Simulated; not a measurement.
`C[SiH](O)[SeH]` → `C[Si]O` + H₂Se at 400 K and 1 bar (silylene formation by 1,1-elimination).

Program: an electronic-structure code. Geometries: PBE0-D4/def2-TZVP. ΔE: electronic, gas phase. CCSD(T)/CBS adds triple-zeta CCSD(T) − MP2 to the extrapolated MP2 energy (def2 sets, frozen cores). This one scheme is used for every species. For Se outer-core shells are correlated without core-valence functions, which leaves a few kJ/mol of doubt a bond. Scalar relativity is left out up to krypton. Each species was taken in one conformer, which may not be the lowest.

```
         species  CCSD(T)/CBS energy (Eh)  H − E (kJ/mol)  S (J/(mol·K))
`C[SiH](O)[SeH]`              -2806.71510           213.1          384.9
        `C[Si]O`               -404.71755           153.0          313.4
            H₂Se              -2401.89790            49.4          229.5
```

H − E and S are ideal-gas, rigid-rotor, harmonic terms from PBE0-D4/def2-TZVP, for one conformer and one mirror image of each species. 1 Eh = 2625.50 kJ/mol, R = 8.31446 J/(mol·K).

Question: By hand: ΔE, ΔH, ΔS and ΔG.

Answer: ΔE = (-404.71755) + (-2401.89790) − (-2806.71510) = 0.09965 Eh = 261.6 kJ/mol. Δ(H − E) = 153.0 + 49.4 − 213.1 = -10.7, so ΔH = 250.9 kJ/mol. ΔS = 313.4 + 229.5 − 384.9 = 158.0 J/(mol·K). ΔG = 250.9 − 400 × (158.0)/1000 = 187.7 kJ/mol.

Question: By hand: the equilibrium constant, and the temperature at which ΔG would vanish if ΔH and ΔS stayed fixed.

Answer: log₁₀ K = −ΔG/(RT ln 10) = -24.5. ΔG = 0 at ΔH/ΔS = 1588 K.

The number of gas molecules changes by +1, which sets the sign of ΔS. A doubt of 5 kJ/mol in ΔE shifts log₁₀ K by 0.7 here. Other conformers and mirror images would add mixing entropy, several J/(mol·K) or more a flexible species. These are equilibria of isolated gas molecules and say nothing of rates. Largest T1 diagnostic: 0.014 (customary marks: 0.02 for closed shells, 0.045 for open ones).

Wall times of runs on species here (3 to 10 atoms): PBE0-D4/def2-TZVP relaxation (3 runs), 3.7 to 33 s each; PBE0-D4/def2-TZVP vibrational analysis (3 runs), 4.5 to 77 s each. They ran on 2 to 4 threads of AMD EPYC 7R13 or Intel Xeon 6975P-C (where recorded). Some hosts were shared with other jobs. The program was a development build.
